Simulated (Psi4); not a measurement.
CH3O (SMILES C[O]), doublet, geometry from GFN2-xTB, with bond 5-1 at 2.2 times its length.

The Psi4 input:
```
memory 2 GB

molecule mol {
0 2
  C     0.007376   -0.542581   -0.035516
  O    -0.023996    0.767211    0.026174
  H     1.056498   -0.912751    0.044622
  H    -0.435222   -0.988122    0.886279
  H    -1.050678   -1.507829   -1.997207
}

set basis cc-pvdz
set reference uhf
set stability_analysis check
set scf_type pk

energy('scf')
print_variables()
```

Q: Give the number of basis functions at the level HF/cc-pVDZ run with Psi4.

A: 43

Q: What is the computed dipole moment (HF/cc-pVDZ) of the UHF solution on which this run converges, which is unstable?

A: 2.66 D

Q: What <S^2> does HF/cc-pVDZ give for this same unstable solution?

A: 0.757

The stability analysis finds a negative eigenvalue (-0.11), so the SCF converged on a saddle point and a lower UHF solution exists. The dipole moment and <S^2> above belong to the unstable solution, not to the lowest one.
